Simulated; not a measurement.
Reactions of H6O4SSi2, SMILES `O[SiH](O)S[SiH](O)O`.

Gas-phase electronic energies from the program, PBE0-D4/def2-TZVP geometries. CBS: MP2 limit from def2 TZ/QZ plus the TZ coupled-cluster correction, frozen cores. This one scheme is used for every species. DFT in def2-TZVPP. For Br, Ge outer-core shells are correlated without core-valence functions, which leaves a few kJ/mol of doubt a bond. Scalar relativity is left out up to krypton. One conformer a species, not always the lowest.

```json
{"reaction": "`O[SiH](O)S[SiH](O)O` + `O[SiH](O)F` → `O[SiH](O)O[SiH](O)F` + `O[SiH](O)S`", "ωB97M-V (kJ/mol)": "-54", "ωB97X-V (kJ/mol)": "-55", "r2SCAN-D4 (kJ/mol)": "-49", "PBE0-D4 (kJ/mol)": "-43"}
{"reaction": "`O[SiH](O)S[SiH](O)O` + CH₃OH → `CO[SiH](O)O` + `O[SiH](O)S`", "ωB97M-V (kJ/mol)": "-36", "ωB97X-V (kJ/mol)": "-37", "r2SCAN-D4 (kJ/mol)": "-31", "PBE0-D4 (kJ/mol)": "-24"}
{"reaction": "`O[SiH](O)S[SiH](O)O` + H–F → `O[SiH](O)F` + `O[SiH](O)S`", "ωB97M-V (kJ/mol)": "-80", "ωB97X-V (kJ/mol)": "-82", "r2SCAN-D4 (kJ/mol)": "-78", "PBE0-D4 (kJ/mol)": "-67"}
{"reaction": "`O[SiH](O)S[SiH](O)O` + `CBr` → `O[SiH](O)Br` + `CS[SiH](O)O`", "ωB97M-V (kJ/mol)": "-27", "ωB97X-V (kJ/mol)": "-28", "r2SCAN-D4 (kJ/mol)": "-26", "PBE0-D4 (kJ/mol)": "-25"}
{"reaction": "`O[SiH](O)S[SiH](O)O` + `[NH2][GeH2][OH]` → `[OH][GeH2][NH][SiH](O)O` + `O[SiH](O)S`", "ωB97M-V (kJ/mol)": "-18", "ωB97X-V (kJ/mol)": "-17", "r2SCAN-D4 (kJ/mol)": "-11", "PBE0-D4 (kJ/mol)": "-8"}
{"reaction": "`O[SiH](O)S[SiH](O)O` + `CO[Si](F)(F)F` → `O[SiH](O)O[Si](F)(F)F` + `CS[SiH](O)O`", "ωB97M-V (kJ/mol)": "-96", "ωB97X-V (kJ/mol)": "-94", "r2SCAN-D4 (kJ/mol)": "-93", "PBE0-D4 (kJ/mol)": "-89"}
{"reaction": "`O[SiH](O)S[SiH](O)O` + `N[SiH2]F` → `O[SiH](O)N[SiH2]F` + `O[SiH](O)S`", "ωB97M-V (kJ/mol)": "6", "ωB97X-V (kJ/mol)": "6", "r2SCAN-D4 (kJ/mol)": "11", "PBE0-D4 (kJ/mol)": "14"}
{"reaction": "`O[SiH](O)S[SiH](O)O` + `N[SiH](Cl)Cl` → `O[SiH](O)N[SiH](Cl)Cl` + `O[SiH](O)S`", "ωB97M-V (kJ/mol)": "4", "ωB97X-V (kJ/mol)": "4", "r2SCAN-D4 (kJ/mol)": "10", "PBE0-D4 (kJ/mol)": "12"}
{"reaction": "`O[SiH](O)S[SiH](O)O` + `[OH][AlH2]` → `O[SiH](O)[O][AlH2]` + `O[SiH](O)S`", "ωB97M-V (kJ/mol)": "-55", "ωB97X-V (kJ/mol)": "-56", "r2SCAN-D4 (kJ/mol)": "-50", "PBE0-D4 (kJ/mol)": "-45"}
{"reaction": "`O[SiH](O)S[SiH](O)O` + SiH₄ → `O[SiH2]O` + `O[SiH](O)S[SiH3]`", "ωB97M-V (kJ/mol)": "26", "ωB97X-V (kJ/mol)": "24", "r2SCAN-D4 (kJ/mol)": "28", "PBE0-D4 (kJ/mol)": "26"}
```

Give the CCSD(T)/CBS values in the same order. (Estimate.)

Computed: -55, -36, -77, -29, -17, -101, 5, 3, -57, 23 kJ/mol.

Largest T1 diagnostic: 0.012, for `[OH][AlH2]`.

Wall-clock times of runs on species here (2 to 13 atoms): PBE0-D4/def2-TZVPP single point (23 runs), 0.15 to 14 s each on 2 to 4 threads, plus one NVIDIA H100 GPU for 6 of the runs; B97M-V/def2-TZVPP single point (16 runs), 0.45 to 11 s each on 2 to 4 threads, plus one NVIDIA H100 GPU for one of the runs; CCSD(T)/def2-TZVPP single point (23 runs), 0.25 s to 3.3 min each on 2 to 4 threads, plus one NVIDIA H100 GPU for 8 of the runs; PBE0-D4/def2-TZVP vibrational analysis (16 runs), 1.2 s to 2.9 min each on 2 to 4 threads, plus one NVIDIA H100 GPU for one of the runs. They ran on various AMD EPYC, Arm Neoverse and Intel Xeon processors (where recorded). Some hosts and some GPUs were shared, so the times are rough. The program was a development build.
